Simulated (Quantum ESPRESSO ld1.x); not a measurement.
Numerical settings for neutral einsteinium, [Rn] 5f11 7s2. Calculated with ld1.x of Quantum ESPRESSO 7.5: scalar-relativistic Kohn-Sham, LDA (Slater exchange, VWN5 correlation), spin-unpolarised, spherical densities, point nucleus. With the defaults (dx = 0.008, xmin = -8.0, rmax = 100, beta = 0.2, tr2 = 1e-14) the mesh has 2151 points, the cycle takes 38 iterations, E = -33814.676365 hartree and the 7s eigenvalue is -0.1549 hartree. The mesh is r = exp(xmin + i dx)/Z up to rmax; beta is the mixing and tr2 the threshold. One setting is changed at a time.

change	mesh points	iterations	change of E (mhartree)	change of e(7s) (mhartree)
dx = 0.0125	1377	38	-0.172	0.0
dx = 0.04	431	29	-20.607	0.0
xmin = -4	1651	33	+11803.611	+0.1
xmin = -5	1777	31	+1174.650	0.0
rmax = 30	2001	38	0.000	0.0
rmax = 150	2201	38	0.000	0.0
beta = 1	2151	17	-0.003	0.0
beta = 0.05	2151	140	-0.006	0.0
tr2 = 1e-10	2151	27	-0.119	0.0
tr2 = 0.0001	2151	12	+136.336	+0.1

Time and hardware: 11 timed runs behind this needed 0.6 to 1.7 s of wall time each (median 0.79 s), on one thread of Intel Xeon at 2.6 GHz. The hosts were shared with other jobs, which can slow a run.
